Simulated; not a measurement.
Reactions of CH₆ClNSi (`NC[SiH2]Cl`).

Isolated molecules relaxed with PBE0-D4/def2-TZVP; ΔE leaves out vibrations. CCSD(T)/CBS adds triple-zeta CCSD(T) − MP2 to the extrapolated MP2 energy (def2 sets, frozen cores). This one scheme is used for every species. Functionals use def2-TZVPP. For Ga, Ge outer-core shells are correlated without core-valence functions, which leaves a few kJ/mol of doubt a bond. Scalar relativity is left out up to krypton. One conformer a species, not always the lowest. Close contacts that the SMILES don't draw, and that count in the energies: Ga···Cl 2.78 Å in `Cl[SiH2][CH2][GaH2]`.

```
                                                                   reaction  HF/CBS(def2) (kcal/mol)  r2SCAN-D4 (kcal/mol)  ωB97X-V (kcal/mol)  CCSD(T)/CBS(def2) (kcal/mol)
                      `NC[SiH2]Cl` + `[GaH3]` → `Cl[SiH2][CH2][GaH2]` + NH₃                    -19.7                 -27.1               -24.3                         -28.2
      `NC[SiH2]Cl` + `N[SiH2][O][GeH3]` → `Cl[SiH2][O][GeH3]` + `NC[SiH2]N`                      1.2                   1.0                 0.9                           1.0
`NC[SiH2]Cl` + `C[CH2][Al]([NH2])[OH]` → `[NH2][Al]([OH])[SiH2]Cl` + `CCCN`                      1.5                   2.1                 1.7                           2.2
                         `NC[SiH2]Cl` + `[SiH3]S` → `NC[SiH2]S[SiH3]` + HCl                     13.6                   7.7                 8.9                           7.9
                    `NC[SiH2]Cl` + `CNC(C)C` → `CC(C)N(C)[SiH2]Cl` + CH₃NH₂                    -16.2                 -16.5               -16.5                         -17.2
                              `NC[SiH2]Cl` + `NCBF` → `FB[SiH2]Cl` + `NCCN`                     13.8                  14.3                13.6                          13.7
  `NC[SiH2]Cl` + `OC([SiH3])[SiH2]Cl` → `NC[SiH2][SiH2]Cl` + `OC([SiH3])Cl`                     36.4                  33.8                34.3                          35.2
```

Largest T1 diagnostic: 0.013, for `[GaH3]`.

Wall-clock times of runs on species here (2 to 19 atoms): PBE0-D4/def2-TZVPP single point (22 runs), 0.2 to 7.5 s each on 2 to 4 threads, plus one NVIDIA H100 GPU for 2 of the runs; PBE0-D4/def2-TZVP vibrational analysis (15 runs), 1.5 s to 7.6 min each on 2 to 4 threads. They ran on various AMD EPYC, Arm Neoverse and Intel Xeon processors (where recorded). Some hosts and some GPUs were shared, so the times are rough. The program was a development build.
